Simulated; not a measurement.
`C[CH](C)[Zn][F]` + HCl → `[F][Zn][Cl]` + `CCC` at 700 K and 1 bar (ligand exchange at a Zn–C bond).

Gas-phase electronic energies from the program, PBE0-D4/def2-TZVP geometries. CCSD(T)/CBS is the MP2 limit (def2-TZVPP, def2-QZVPP) plus CCSD(T) − MP2 in def2-TZVPP, frozen cores. This one scheme is used for every species. Scalar relativity is left out up to krypton. One conformer a species, not always the lowest.

```tsv
species	CCSD(T)/CBS energy (Eh)	H − E (kJ/mol)	S (J/(mol·K))
`C[CH](C)[Zn][F]`	-1996.57851	329.3	472.5
HCl	-460.38127	38.4	211.8
`[F][Zn][Cl]`	-2338.03728	45.0	320.3
`CCC`	-118.98051	329.4	356.3
```

H − E and S are ideal-gas, rigid-rotor, harmonic terms from PBE0-D4/def2-TZVP, for one conformer and one mirror image of each species. 1 Eh = 2625.50 kJ/mol, R = 8.31446 J/(mol·K).

By hand: ΔE, ΔH, ΔS and ΔG.

ΔE = (-2338.03728) + (-118.98051) − (-1996.57851) − (-460.38127) = -0.05801 Eh = -152.3 kJ/mol. Δ(H − E) = 45.0 + 329.4 − 329.3 − 38.4 = 6.7, so ΔH = -145.6 kJ/mol. ΔS = 320.3 + 356.3 − 472.5 − 211.8 = -7.7 J/(mol·K). ΔG = -145.6 − 700 × (-7.7)/1000 = -140.2 kJ/mol.

By hand: the equilibrium constant, and the temperature at which ΔG would vanish if ΔH and ΔS stayed fixed.

log₁₀ K = −ΔG/(RT ln 10) = 10.5. ΔG = 0 at ΔH/ΔS = 18909 K, far beyond where these terms or the molecules hold.

The number of gas molecules stays the same, so ΔS is small and ΔH decides. A doubt of 5 kJ/mol in ΔE shifts log₁₀ K by 0.4 here. Other conformers and mirror images would add mixing entropy, several J/(mol·K) or more a flexible species. These are equilibria of isolated gas molecules and say nothing of rates. Largest T1 diagnostic: 0.016 (customary marks: 0.02 for closed shells, 0.045 for open ones).

Wall-clock times of runs on species here (2 to 12 atoms): CCSD(T)/def2-QZVPP single point, 0.95 s on 2 threads; PBE0-D4/def2-TZVP relaxation (4 runs), 0.65 to 19 s each on 2 to 8 threads; MP2/def2-QZVPP single point, 22 s on 2 threads; PBE0-D4/def2-TZVP vibrational analysis (4 runs), 1.5 s to 2.6 min each on 2 to 8 threads. The processor was Arm Neoverse V1 (where recorded). Some hosts were shared with other jobs. The program was a development build.
